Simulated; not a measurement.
The numbers below are computed, except where a source is named.
Problem. The mean radii <r> (bohr) of the occupied orbitals of an atom or ion are listed with their occupations. Code: a radial shooting solver on a logarithmic mesh with Libxc functionals. Model: Dirac Kohn-Sham, PBE, spin-unpolarised, spherical densities, finite nucleus; Fermi nuclear charge, rms radius of each element as measured or else 0.836 A^(1/3) + 0.57 fm.

orbital  occ.      <r>
1s1/2       2  0.01201
2s1/2       2  0.04948
2p1/2       2  0.03950
2p3/2       4  0.05089
3s1/2       2   0.1294
3p1/2       2   0.1208
3p3/2       4   0.1412
3d3/2       4   0.1211
3d5/2       6   0.1270
4s1/2       2   0.2792
4p1/2       2   0.2760
4p3/2       4   0.3147
4d3/2       4   0.3084
4d5/2       6   0.3195
4f5/2       6   0.3022
4f7/2       8   0.3075
5s1/2       2   0.5677
5p1/2       2   0.5844
5p3/2       4   0.6659
5d3/2       4   0.7283
5d5/2       6   0.7563
6s1/2       2    1.257
6p1/2       2    1.400
6p3/2       4    1.677
5f5/2       6    1.093
5f7/2       6    1.135

Name the element and its charge. Open shells, if any, fill j = l - 1/2 first.

Solution. Z = 100, fermium, charge +2: Fm2+ in [Rn] 5f12. The 1s radius gives Z: for a bare nucleus <r> = (2 gamma + 1)/(2Z) with gamma = sqrt(1 - (Z/c)^2), 0.01184 bohr for Z = 100, and screening makes it slightly larger (0.01201 here). The occupations add up to 98, and the charge is Z minus that.

The run behind this took 0.23 s of wall time on one thread (processor not recorded).
